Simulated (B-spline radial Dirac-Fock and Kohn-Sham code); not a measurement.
**M5 emission of Bk³⁺**

System: Bk³⁺, configuration [Rn] 5f8, inside a Watson sphere of charge -3 and radius 2.7 Å (a model of the Madelung potential; inside it an electron's potential energy is raised by 16.0 eV).

Model: independent-particle rates on relativistic LDA orbitals of the hole state (multipoles up to L = 3, Coulomb Auger matrix elements, transition energies from Dirac-Fock). Program: a radial B-spline solver.

| line | multipole | energy (eV) | rate (s⁻¹) | share (%) |
| --- | --- | --- | --- | --- |
| M5-N3 | E1 | 2875.0 | 9.31e+12 | 2.58 |
| M5-N6 | E1 | 3616.9 | 1.60e+13 | 4.42 |
| M5-N7 | E1 | 3631.8 | 3.13e+14 | 86.7 |
| M5-O3 | E1 | 3879.6 | 2.26e+12 | 0.624 |
| M5-P3 | E1 | 4113.2 | 3.78e+11 | 0.104 |
| M5-O6 | E1 | 4128.5 | 9.77e+11 | 0.270 |
| M5-O7 | E1 | 4130.0 | 1.90e+13 | 5.26 |

The listed lines hold 100.0 % of the radiative rate. The radiative width is 0.238 eV in the length form and 0.239 eV in the velocity form; the two differ because the transition energies are not eigenvalue differences of the potential that gave the orbitals.

Values without a named source are computed, but for edge energies of neutral atoms, which are taken from tables.
